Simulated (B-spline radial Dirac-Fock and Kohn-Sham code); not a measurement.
# Magnetic form factor of the 3d shell of Pu⁷²⁺

System: plutonium as Pu⁷²⁺, configuration [Ar] 3d4.

Input of the calculation (task.json; shells as n, l, electrons):

```json
{"items": [{
  "Z": 94,
  "q": 72,
  "cfg": [[1, 0, 2], [2, 0, 2], [2, 1, 6], [3, 0, 2], [3, 1, 6], [3, 2, 4]],
  "A": 244,
  "rrms": 5.8948,
  "do": ["scatter"],
  "s": [0.0, 0.05, 0.06, 0.08, 0.1, 0.12, 0.14, 0.17, 0.21, 0.26, 0.32, 0.39, 0.48, 0.58, 0.71, 0.87, 1.06, 1.3, 1.59, 1.94, 2.38, 2.91, 3.55],
  "pz": [0, 0.1, 0.2, 0.3, 0.4, 0.5, 0.6, 0.8, 1.0, 1.2, 1.4, 1.6, 1.8, 2.0, 2.5, 3.0, 4.0, 5.0, 7.0, 10.0, 15.0, 20.0, 30.0, 40.0, 60.0, 100.0],
  "hv_scatter": [1000, 8047.8, 17479.3, 30000, 100000, 200000, 500000, 1000000]
}]}
```

Command: `python xray_run.py task.json out`

Calculated with an atomic code on a B-spline grid, using Dirac-Fock densities. ⟨j_K⟩ is the integral of the 3d radial density with the spherical Bessel function j_K(4πsr), s = sin θ/λ.

```
s (Å⁻¹)    ⟨j0⟩    ⟨j2⟩    ⟨j4⟩
      0  1.0000  0.0000  0.0000
   0.05  0.9997  0.0001  0.0000
   0.06  0.9995  0.0002  0.0000
   0.08  0.9991  0.0003  0.0000
    0.1  0.9987  0.0005  0.0000
   0.12  0.9981  0.0008  0.0000
   0.14  0.9974  0.0011  0.0000
   0.17  0.9961  0.0015  0.0000
   0.21  0.9941  0.0024  0.0000
   0.26  0.9910  0.0036  0.0000
   0.32  0.9863  0.0055  0.0000
   0.39  0.9798  0.0081  0.0000
   0.48  0.9695  0.0121  0.0001
   0.58  0.9558  0.0175  0.0001
   0.71  0.9345  0.0258  0.0003
   0.87  0.9033  0.0379  0.0006
   1.06  0.8598  0.0543  0.0013
    1.3  0.7967  0.0774  0.0028
   1.59  0.7116  0.1071  0.0059
```

Radial moments of the shell: ⟨r²⟩ = 0.01824, ⟨r⁴⟩ = 0.0005558, ⟨r⁶⟩ = 2.547e-05 in powers of bohr.
